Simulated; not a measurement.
`C=C[Si](N)([SiH3])[SiH3]`. Charge 0, multiplicity 1. All single points use the PBE0-D4/def2-TZVP geometry. It is one conformer, not always the lowest.

```xyz
17

C    -2.350    0.383   -1.198
C    -1.111    0.793   -0.939
Si    0.079   -0.169    0.133
N    -0.558   -1.642    0.759
Si    0.697    1.185    1.944
Si    1.975   -0.680   -1.146
H    -3.033    0.951   -1.822
H    -2.732   -0.549   -0.789
H    -0.776    1.735   -1.373
H    -0.654   -2.461    0.182
H    -1.208   -1.650    1.528
H     1.038    2.554    1.467
H     1.875    0.629    2.664
H    -0.431    1.301    2.913
H     3.095   -1.159   -0.291
H     1.660   -1.745   -2.142
H     2.433    0.526   -1.890
```

Question: What is the dipole moment at r2SCAN/def2-TZVPP? (Best estimate.)

Answer: the program gave: 1.76 D, with components (-1.55, -0.82, -0.14) D in this frame, pointing from negative to positive charge.

Question: And with PBE, B3LYP, ωB97M-V? (Best estimate.)

Answer: The calculation gave: PBE 1.73 D, B3LYP 1.75 D, ωB97M-V 1.81 D.

Question: Give the Mulliken charges with r2SCAN, B3LYP, PBE in def2-TZVPP. (Estimate.)

Answer: the program gave:
```tsv
atom	r2SCAN	B3LYP	PBE
C1	-0.16	-0.22	-0.20
C2	-0.20	-0.20	-0.15
Si3	0.39	0.39	0.32
N4	-0.47	-0.41	-0.39
Si5	0.14	0.12	0.07
Si6	0.14	0.12	0.07
H7	0.08	0.11	0.10
H8	0.07	0.09	0.08
H9	0.08	0.10	0.09
H10	0.15	0.13	0.15
H11	0.15	0.13	0.15
H12	-0.06	-0.06	-0.04
H13	-0.06	-0.06	-0.04
H14	-0.07	-0.07	-0.05
H15	-0.06	-0.06	-0.04
H16	-0.07	-0.07	-0.05
H17	-0.06	-0.06	-0.04
```

B3LYP here is the variant with VWN-RPA as its local correlation; programs differ in this.

Wall-clock times of runs on this molecule (17 atoms): PBE0-D4/def2-TZVPP single point, 2.2 s; B97M-V/def2-TZVPP single point, 2.6 s; wB97M-V/def2-TZVPP single point, 3.4 s; PBE0-D4/def2-TZVP relaxation, 44 s. They ran on one NVIDIA H100 GPU, with 3 threads (processor not recorded). Some GPUs were shared, and the program was a development build.
